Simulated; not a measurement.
Reaction (formal exchange of groups at the Si–C bond): `OBC[SiH3]` + `COC(N)N` → `COC(N)[SiH3]` + `NCBO`

Computed with an electronic-structure code on PBE0-D4/def2-TZVP structures; ΔE is electronic, products minus reactants. CBS: MP2 limit from def2 TZ/QZ plus the TZ coupled-cluster correction, frozen cores. This one scheme is used for every species. DFT in def2-TZVPP. Each species was taken in one conformer, which may not be the lowest.

`OBC[SiH3]`:

Cartesian coordinates in Å:
```
O 1.900 -1.120 0.036
B 0.555 -1.155 -0.144
C -0.146 0.059 -0.810
Si -0.858 1.218 0.488
H 2.241 -1.897 0.484
H -0.066 -2.110 0.249
H -0.995 -0.260 -1.424
H 0.543 0.646 -1.425
H -1.582 2.344 -0.161
H -1.816 0.496 1.368
H 0.224 1.780 1.339
```

`COC(N)N`:

Cartesian coordinates in Å:
```
C 0.742 -0.282 -1.646
O 0.683 0.478 -0.462
C -0.443 0.198 0.338
N -0.561 1.191 1.365
N -0.338 -1.143 0.850
H -0.145 -0.107 -2.271
H 0.814 -1.353 -1.436
H 1.626 0.046 -2.192
H -1.349 0.249 -0.285
H -0.635 2.113 0.948
H 0.277 1.189 1.936
H -1.151 -1.359 1.412
H 0.481 -1.218 1.444
```

`COC(N)[SiH3]`:

Cartesian coordinates in Å:
```
C -0.868 1.566 1.150
O -0.304 0.280 1.034
C -0.103 -0.129 -0.299
N 0.869 0.704 -0.973
Si 0.386 -1.966 -0.209
H -0.952 1.784 2.215
H -0.239 2.319 0.668
H -1.870 1.595 0.699
H -1.047 -0.028 -0.860
H 1.823 0.395 -0.843
H 0.681 0.810 -1.959
H -0.576 -2.783 0.575
H 1.741 -2.053 0.401
H 0.460 -2.495 -1.599
```

`NCBO`:

```xyz
10

N     0.209    0.158   -1.214
C     0.228   -0.659    0.007
B    -0.339    0.186    1.217
O    -0.527    1.500    1.008
H    -0.677    0.062   -1.693
H     0.926   -0.121   -1.870
H     1.272   -0.893    0.258
H    -0.261   -1.637   -0.100
H    -0.580   -0.271    2.299
H    -0.252    1.675    0.087
```

| level | ΔE (kcal/mol) |
| --- | --- |
| PBE-D4 | 16.5 |
| ωB97X-V | 18.4 |
| B2PLYP | 18.5 |
| PBE | 16.8 |
| PBE0 | 18.4 |
| MP2/def2-TZVPP | 19.9 |
| CCSD/def2-TZVPP | 19.6 |
| MP2/def2-QZVPP | 19.6 |

Question: What does CCSD(T)/CBS give? (An estimate is asked.)

Answer: The calculation gave: +18.7 kcal/mol. The listed levels differ from it by -2.2, -0.3, -0.2, -1.9, -0.3, 1.2, 0.9, 0.9 kcal/mol.

Largest T1 diagnostic among the species: 0.012.

In def2-TZVPP, CCSD(T) changes the Hartree–Fock value by −2.8 kcal/mol (the triples alone add −0.4 kcal/mol) and MP2 changes it by −2.1 kcal/mol. From PBE to PBE0 (25 % exact exchange), in def2-TZVPP and without D4, ΔE moves by +1.7 kcal/mol.

CCSD(T)/CBS has its own doubt, a few kJ/mol and more with outer-core shells, so smaller differences from it don't rank the levels.

Wall-clock times of runs on species here (10 to 14 atoms): PBE-D4/def2-TZVPP single point (4 runs), 1.8 to 3.7 s each on 2 to 4 threads; PBE0-D4/def2-TZVPP single point (4 runs), 1.9 to 3.9 s each on 2 to 4 threads; CCSD(T)/def2-QZVPP single point, 15 s on one NVIDIA H100 GPU, with 2 threads; MP2/def2-QZVPP single point (3 runs), 19 to 37 s each on 2 to 4 threads; CCSD(T)/def2-TZVPP single point (4 runs), 4.6 s to 5.7 min each on 2 to 4 threads, plus one NVIDIA H100 GPU for one of the runs; PBE0-D4/def2-TZVP vibrational analysis, 3.4 min on 2 threads. They ran on various AMD EPYC, Arm Neoverse and Intel Xeon processors. The hosts and some GPUs were shared, and the program was a development build.
